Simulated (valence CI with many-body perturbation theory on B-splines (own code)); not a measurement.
**E1 line list for Bk⁸⁴⁺**

Method: valence CI with perturbative core correlation (CI+MBPT): three valence electrons over a frozen Dirac-Fock core [Ne], radial functions for each j: 11 s, 11 p, 9 d, 7 f, 5 g, 2 h, 1 i, with the one-electron correlation potential Σ1, the two-electron term Σ2, the three-electron term Σ3, Breit, model QED; selected CI, second order for the rest (own B-spline code, finite nucleus).

The last digits are not significant, and no measured levels were compared; by estimate large intervals hold to a few tenths of a per cent, small ones and those within an open d or f shell to about a per cent.

Lines 151 to 200 of 273 in falling wavelength, among levels below 299.73 Ry, chosen from the strongest by gf and those to the six lowest levels. Wavelengths and rates use the calculated energies. Electric multipoles are in the length gauge, E1 and E2 with the static RPA response of the core. Weak lines are less certain than strong ones. Lines between different terms over intervals too small for the method are left out, as are lines whose strength nearly cancels. The highest levels of a list are the least certain.

Levels are named by their leading jj configuration (3d3/2^4 stands for four electrons in 3d with j = 3/2), which in mixed levels can hold well under half, so a name can repeat and another be missing. Letters in brackets count levels of one name in rising energy.

```csv
λ vac (Å),Upper,Lower,A (s⁻¹),S (a.u.) with core polarisation,S without
7.401,(3s 3p3/2 3d3/2) J=5/2 [b],(3s 3p1/2 3p3/2) J=3/2 [b],8.37e+12,1.00e-02,1.02e-02
7.397,(3s 3d3/2 3d5/2) J=7/2 [a],(3s 3p1/2 3d5/2) J=5/2 [b],1.07e+12,1.72e-03,1.74e-03
7.394,(3s 3p3/2 3d3/2) J=5/2 [a],(3s 3p1/2 3p3/2) J=3/2 [a],3.37e+12,4.03e-03,4.08e-03
7.392,(3p1/2 3p3/2 3d3/2) J=3/2 [a],(3s 3p1/2 3d3/2) J=3/2 [a],1.46e+13,1.17e-02,1.18e-02
7.387,(3s 3p3/2 3d5/2) J=3/2 [b],(3s^2 3d5/2) J=5/2,3.45e+13,2.75e-02,2.78e-02
7.384,(3p1/2 3p3/2 3d3/2) J=3/2 [c],(3s 3p1/2 3d3/2) J=1/2,2.96e+13,2.35e-02,2.38e-02
7.381,(3p1/2 3p3/2 3d5/2) J=7/2 [b],(3s 3p1/2 3d5/2) J=5/2 [a],8.16e+12,1.30e-02,1.31e-02
7.377,(3s 3d3/2^2) J=5/2,(3s 3p1/2 3d3/2) J=3/2 [b],4.94e+13,5.87e-02,5.94e-02
7.376,(3s 3p3/2 3d5/2) J=5/2 [b],(3s^2 3d5/2) J=5/2,3.19e+13,3.80e-02,3.84e-02
7.373,(3s 3d3/2 3d5/2) J=5/2 [a],(3s 3p1/2 3d5/2) J=7/2,3.19e+12,3.79e-03,3.84e-03
7.372,(3p1/2 3p3/2 3d3/2) J=1/2 [a],(3s 3p1/2 3d3/2) J=3/2 [a],2.43e+13,9.60e-03,9.70e-03
7.364,(3s 3p3/2 3d3/2) J=3/2 [a],(3s 3p1/2 3p3/2) J=5/2,9.72e+11,7.66e-04,7.76e-04
7.364,(3s 3p3/2^2) J=3/2,(3s^2 3p3/2) J=3/2,5.55e+13,4.37e-02,4.43e-02
7.345,(3p1/2 3p3/2 3d3/2) J=3/2 [b],(3p1/2^2 3p3/2) J=3/2,1.20e+13,9.36e-03,9.47e-03
7.344,(3p1/2 3p3/2 3d5/2) J=5/2 [b],(3s 3p1/2 3d5/2) J=5/2 [a],8.97e+12,1.05e-02,1.06e-02
7.335,(3p1/2 3p3/2 3d3/2) J=5/2 [b],(3s 3p1/2 3d3/2) J=5/2,1.08e+13,1.26e-02,1.28e-02
7.334,(3s 3d3/2 3d5/2) J=7/2 [a],(3s 3p1/2 3d5/2) J=7/2,2.04e+13,3.18e-02,3.22e-02
7.331,(3p1/2 3p3/2^2) J=3/2,(3s 3p1/2 3p3/2) J=3/2 [a],7.29e+12,5.67e-03,5.73e-03
7.329,(3s 3p3/2 3d3/2) J=7/2,(3s 3p1/2 3p3/2) J=5/2,2.03e+13,3.16e-02,3.20e-02
7.328,(3p1/2 3p3/2 3d3/2) J=5/2 [b],(3p1/2^2 3p3/2) J=3/2,1.03e+13,1.20e-02,1.22e-02
7.321,(3s 3p3/2 3d3/2) J=3/2 [b],(3s 3p1/2 3p3/2) J=1/2,1.97e+13,1.52e-02,1.54e-02
7.305,(3s 3p3/2 3d3/2) J=5/2 [b],(3s 3p1/2 3p3/2) J=5/2,2.79e+13,3.22e-02,3.26e-02
7.302,(3p1/2 3p3/2 3d3/2) J=1/2 [b],(3p1/2^2 3p3/2) J=3/2,1.80e+13,6.91e-03,6.99e-03
7.288,(3s 3d3/2 3d5/2) J=5/2 [b],(3s 3p1/2 3d5/2) J=3/2,1.44e+13,1.66e-02,1.68e-02
7.286,(3s 3p1/2 3d3/2) J=1/2,(3s 3p1/2^2) J=1/2,2.82e+13,1.08e-02,1.09e-02
7.276,(3s 3d3/2 3d5/2) J=5/2 [a],(3s 3p1/2 3d5/2) J=5/2 [a],1.83e+13,2.08e-02,2.11e-02
7.273,(3s 3d3/2 3d5/2) J=7/2 [b],(3s 3p1/2 3d5/2) J=5/2 [b],2.83e+13,4.30e-02,4.35e-02
7.272,(3p1/2 3d3/2^2) J=1/2,(3p1/2^2 3d3/2) J=3/2,2.17e+13,8.24e-03,8.34e-03
7.270,(3s 3d3/2 3d5/2) J=5/2 [b],(3s 3p1/2 3d5/2) J=5/2 [b],2.12e+13,2.41e-02,2.44e-02
7.267,(3s 3d3/2^2) J=1/2,(3s 3p1/2 3d3/2) J=3/2 [b],3.70e+13,1.40e-02,1.42e-02
7.267,(3p1/2 3d3/2^2) J=3/2,(3p1/2^2 3d3/2) J=3/2,4.23e+13,3.21e-02,3.25e-02
7.259,(3s 3p3/2 3d3/2) J=1/2 [a],(3s 3p1/2 3p3/2) J=3/2 [a],2.08e+13,7.85e-03,7.94e-03
7.258,(3p1/2 3p3/2 3d5/2) J=3/2 [b],(3s 3p1/2 3d5/2) J=5/2 [a],6.54e+12,4.94e-03,5.00e-03
7.252,(3s 3d3/2 3d5/2) J=9/2,(3s 3p1/2 3d5/2) J=7/2,3.65e+13,6.86e-02,6.94e-02
7.249,(3s 3p3/2 3d3/2) J=3/2 [a],(3s 3p1/2 3p3/2) J=3/2 [a],3.66e+13,2.75e-02,2.78e-02
7.242,(3s 3d3/2 3d5/2) J=3/2 [b],(3s 3p1/2 3d5/2) J=3/2,2.63e+13,1.97e-02,2.00e-02
7.238,(3s 3d3/2 3d5/2) J=7/2 [a],(3s 3p1/2 3d5/2) J=5/2 [a],6.89e+12,1.03e-02,1.04e-02
7.233,(3s 3d3/2 3d5/2) J=3/2 [a],(3s 3p1/2 3d5/2) J=5/2 [a],1.89e+13,1.41e-02,1.43e-02
7.232,(3s 3p3/2 3d3/2) J=3/2 [b],(3s 3p1/2 3p3/2) J=3/2 [b],3.02e+13,2.25e-02,2.28e-02
7.226,(3p1/2 3p3/2 3d3/2) J=3/2 [b],(3s 3p1/2 3d3/2) J=3/2 [a],2.52e+13,1.88e-02,1.90e-02
7.224,(3s 3d3/2 3d5/2) J=3/2 [b],(3s 3p1/2 3d5/2) J=5/2 [b],1.48e+13,1.10e-02,1.12e-02
7.215,(3p1/2 3p3/2^2) J=1/2,(3s 3p1/2 3p3/2) J=3/2 [a],4.37e+11,1.62e-04,1.64e-04
7.212,(3s 3d3/2 3d5/2) J=7/2 [b],(3s 3p1/2 3d5/2) J=7/2,4.35e+12,6.45e-03,6.52e-03
7.209,(3s 3d3/2 3d5/2) J=5/2 [b],(3s 3p1/2 3d5/2) J=7/2,2.45e+12,2.72e-03,2.75e-03
7.207,(3s 3p1/2 3d3/2) J=3/2 [b],(3s 3p1/2^2) J=1/2,5.17e+13,3.82e-02,3.86e-02
7.206,(3s 3p3/2 3d3/2) J=1/2 [b],(3s 3p1/2 3p3/2) J=1/2,3.37e+13,1.25e-02,1.26e-02
7.203,(3p1/2 3p3/2 3d3/2) J=3/2 [c],(3p1/2^2 3p3/2) J=3/2,2.52e+13,1.86e-02,1.88e-02
7.196,(3s^2 3d3/2) J=3/2,(3s^2 3p1/2) J=1/2,5.32e+13,3.91e-02,3.96e-02
7.191,(3s 3p3/2 3d3/2) J=5/2 [b],(3s 3p1/2 3p3/2) J=3/2 [a],5.57e+12,6.13e-03,6.20e-03
7.190,(3s 3d3/2 3d5/2) J=1/2,(3s 3p1/2 3d5/2) J=3/2,4.46e+13,1.64e-02,1.66e-02
```

The calculation behind this took 1.7 min of wall time on one thread of Arm Neoverse V1. The host was shared with other jobs, which can slow a run.
